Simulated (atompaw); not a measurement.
Pseudopotential generation for P: PAW (atompaw), PBEsol, scalar-relativistic.

The input file (atompaw 4.2.0.5):

```
P 15
GGA-PBESOL scalarrelativistic loggrid 1500 logderivrange -3 5 201
3 3 0 0 0 0
3 1 3
0 0 0
c
c
v
c
v
1
2.00 1.70 1.45 1.80
y
0.4
n
y
-0.05
n
bloechl besselshape
2 0 troulliermartins
PWSCFOUT
UPFDX 0.0125d0 UPFXMIN -7.d0 UPFZMESH 15.d0
END
```

Command:

```bash
atompaw < P.input > P.log
```

Output (summary file):

```
[... start of the log left out ...]
   3  1      3.0000000E+00 -4.0275382E-01

 Total energy
   Total                    :     -682.62685302636078
   Valence                  :      -53.92592553542734

 PAW parameters:
       lmax =            1
         rc =    2.0112352424009425
        irc =         1037
   rc_shape =    1.7017424446380727
    rc_vloc =    1.4513660152812233
    rc_core =    1.8135920031393558
   Vloc: Norm-conserving Troullier-Martins with l= 2;e=   0.0000E+00
   Projector type: Bloechl + Gram-Schmidt ortho.
   Bessel compensation charge shape zeroed at   1.7017E+00

 Number of basis functions     4
 No.   n  nodes  l      Energy         Cp coeff         Occ
  1    3    2    0   -0.1022896E+01 -0.1360326E+02  0.2000000E+01
  2  999    3    0    0.4000000E+00  0.2343269E+01  0.0000000E+00
  3    3    1    1   -0.4027538E+00 -0.7899623E+01  0.3000000E+01
  4  999    2    1   -0.5000000E-01  0.1285263E+02  0.0000000E+00

 Eigenvalues of overlap operator (in the basis of projectors):
    1       -1.81213307E-02
    2        8.01135777E-03
    3        2.24231394E-01
    4        2.42976150E+00

The overlap operator has at least one negative eigenvalue!
It might be not positive definite...
Program is stopping.
This probably means that your projectors are too similar
or that your PAW basis is incomplete.
Advice: try to change your input parameters (f.i. : reference energies).
```

The run stopped because the overlap operator built from these waves and projectors is not positive definite.

The run took about 4.5 s on one core of a shared server CPU.
